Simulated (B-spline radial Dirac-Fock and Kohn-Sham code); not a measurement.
Model: multi-electron Dirac-Fock with separately optimised hole states, Breit and Lamb-shift corrections added in first order. Program: a radial finite-basis atomic code. Free neutral atoms.

Question: Order these X-ray lines by photon energy, lowest first.
A. Bi Lβ2
B. Tm Lβ4
C. Ta Lβ6
D. Pa Lβ2
E. Zn Kα1
F. Er Lβ15

Answer: B (8030.2 eV), F (8173.1 eV), E (8638.1 eV), C (9308.7 eV), A (12974.6 eV), D (16018.8 eV).

Values without a named source are computed, but for edge energies of neutral atoms, which are taken from tables.
